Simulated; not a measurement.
Calculated with an electronic-structure code (gas phase, PBE0-D4/def2-TZVP geometries, no zero-point term in ΔE). CBS: MP2 limit from def2 TZ/QZ plus the TZ coupled-cluster correction, frozen cores. This one scheme is used for every species. DFT in def2-TZVPP. B3LYP here is the variant with VWN-RPA as its local correlation; programs differ in this. HSE06 is defined as in plane-wave codes. def2 core potentials past Kr. For Sn outer-core shells are correlated without core-valence functions, which leaves a few kJ/mol of doubt a bond. Each species was taken in one conformer, which may not be the lowest.

Consider the substitution at a C–F bond: `F[CH2][SnH3]` + `NBF` → `FBN[CH2][SnH3]` + H–F.

```tsv
level	ΔE (kJ/mol)
B97M-V	-14.8
B3LYP-D4	-20.5
HSE06-D4	-27.0
r2SCAN	-17.8
r2SCANh	-19.4
HF/def2-TZVPP	-4.7
HF/def2-QZVPP	-4.9
HF/CBS(def2)	-4.9
```

(1) What does CCSD(T)/CBS give? (Estimate.)

Largest T1 diagnostic among the species: 0.013.

Results:

(1) The program gave: -34.2 kJ/mol. The listed levels differ from it by 19.4, 13.7, 7.2, 16.4, 14.8, 29.5, 29.3, 29.3 kJ/mol.

The D4 term adds −10.3 kJ/mol with B3LYP and −5.8 kJ/mol with PBE0; it sums over pairs of atoms, weighted by their polarisabilities, and B3LYP, whose exchange is more repulsive, gets the larger term. From BLYP to BHLYP (50 % exact exchange), in def2-TZVPP and without D4, ΔE moves by −6.4 kJ/mol. At CCSD(T), def2-SVP lies +6.8 kJ/mol from the extrapolated value and def2-TZVPP +3.0 kJ/mol.

CCSD(T)/CBS has its own doubt, a few kJ/mol and more with outer-core shells, so smaller differences from it don't rank the levels.

Wall-clock times of runs on species here (2 to 12 atoms): HSE06-D4/def2-TZVPP single point, 0.55 s on 2 threads; B3LYP-D4/def2-TZVPP single point (4 runs), 0.25 to 10 s each on 2 to 4 threads; CCSD(T)/def2-TZVPP single point (4 runs), 0.25 s to 12 min each on 2 to 4 threads; CCSD(T)/def2-QZVPP single point (2 runs), 0.75 s to 2.8 min each on 2 threads. They ran on Arm Neoverse N1 or Intel Xeon Platinum 8488C (where recorded). Some hosts were shared with other jobs. The program was a development build.
